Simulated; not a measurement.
Effect of the nuclear size on neutral meitnerium, [Rn] 5f14 6d7 7s2. All-electron calculation, Dirac Kohn-Sham, exchange-only LDA, spin-unpolarised, spherical densities, finite nucleus; open shells fill j = l - 1/2 first; Fermi nuclear charge, rms radius 6.02 fm. Program: a radial shooting solver on a logarithmic mesh with Libxc functionals. The rms radius is varied about that value; shifts are against it.

rms radius (fm) = 4.8337: total energy shift (eV) -728; density at nucleus (e/bohr^3) 3.216e+07; 1s1/2 shift (meV) -263000; 2s1/2 shift (meV) -54100; 6s1/2 shift (meV) -245; 6p1/2 shift (meV) -24.3; 7s1/2 shift (meV) -22.1; 6d5/2 shift (meV) 9.85; 7p1/2 (empty) shift (meV) 1.73
rms radius (fm) = 5.5621: total energy shift (eV) -284; density at nucleus (e/bohr^3) 2.85e+07; 1s1/2 shift (meV) -103000; 2s1/2 shift (meV) -21100; 6s1/2 shift (meV) -95.5; 6p1/2 shift (meV) -9.53; 7s1/2 shift (meV) -8.60; 6d5/2 shift (meV) 3.84; 7p1/2 (empty) shift (meV) 0.670
rms radius (fm) = 6.0196: total energy shift (eV) 0; density at nucleus (e/bohr^3) 2.662e+07; 1s1/2 shift (meV) 0.000; 2s1/2 shift (meV) 0.000; 6s1/2 shift (meV) 0.000; 6p1/2 shift (meV) 0.000; 7s1/2 shift (meV) 0.000; 6d5/2 shift (meV) 0.000; 7p1/2 (empty) shift (meV) 0.000
rms radius (fm) = 6.5734: total energy shift (eV) 347; density at nucleus (e/bohr^3) 2.467e+07; 1s1/2 shift (meV) 126000; 2s1/2 shift (meV) 25800; 6s1/2 shift (meV) 117; 6p1/2 shift (meV) 11.8; 7s1/2 shift (meV) 10.5; 6d5/2 shift (meV) -4.70; 7p1/2 (empty) shift (meV) -0.819
rms radius (fm) = 7.1392: total energy shift (eV) 707; density at nucleus (e/bohr^3) 2.297e+07; 1s1/2 shift (meV) 256000; 2s1/2 shift (meV) 52400; 6s1/2 shift (meV) 237; 6p1/2 shift (meV) 24.0; 7s1/2 shift (meV) 21.3; 6d5/2 shift (meV) -9.57; 7p1/2 (empty) shift (meV) -1.66

Slopes of the eigenvalues against <r^2> in GHz/fm^2, as finite differences over the two radii next to the reference (eigenvalue slopes, not the field-shift constants of lines): 1s1/2 4500000, 2s1/2 923000, 6s1/2 4180, 6p1/2 419, 7s1/2 376, 6d5/2 -168, 7p1/2 (empty) -29.3.

Cost: 5 timed runs behind this needed 0.24 to 0.25 s of wall time each (median 0.24 s), on one thread (processor not recorded).
